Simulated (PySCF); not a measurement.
F2Sn (SMILES [F][Sn][F]), singlet, geometry from GFN2-xTB (such geometries of metal compounds can be far from the true shape) (core potentials on Sn); PySCF with HF/def2-SVP, IEF-PCM(water).

This input is right and runs as meant.

Input for PySCF:
```python
from pyscf import gto, scf, solvent

mol = gto.M(
    atom='''
Sn    0.038386   -0.023092    0.340662
F     0.688704    1.477257   -0.940111
F    -0.901958   -1.348966   -0.952455
''',
    basis='def2-svp',
    ecp={'Sn': 'def2-svp'},
    charge=0,
    spin=0,
    verbose=4,
)

mf = scf.RHF(mol)
mf = mf.PCM()
mf.with_solvent.method = 'IEF-PCM'
mf.with_solvent.eps = 78.3553
mf.kernel()
```

It converges to -412.13924 Eh.

Edit:
```diff
 mf = mf.PCM()
-mf.with_solvent.method = 'IEF-PCM'
+mf.with_solvent.method = 'IEFPCM-SMD'
 mf.with_solvent.eps = 78.3553
```

Task: Predict the outcome of the edited job.

Result: The model's name is misspelt. The program stops before any SCF cycle: `RuntimeError: Unknown implicit solvent model: IEFPCM-SMD`.

Edit:
```diff
 mf.with_solvent.method = 'IEF-PCM'
-mf.with_solvent.eps = 78.3553
+mf.with_solvent.eps = 1.78
 mf.kernel()
```

Task: What does the program do after this edit?

Result: The optical dielectric constant of water was typed for the static one. The run ends without an error, but with the wrong result: -412.12373 Eh against -412.13924 Eh for the correct input (9.73 kcal/mol).

Edit:
```diff
 mf = scf.RHF(mol)
-mf = mf.PCM()
-mf.with_solvent.method = 'IEF-PCM'
-mf.with_solvent.eps = 78.3553
+mf.PCM()
 mf.kernel()
```

Task: What happens when this is run?

Result: mf.PCM() returns a new object, which wasn't kept. The run ends without an error, but with the wrong result: -412.11560 Eh against -412.13924 Eh for the correct input (14.83 kcal/mol).
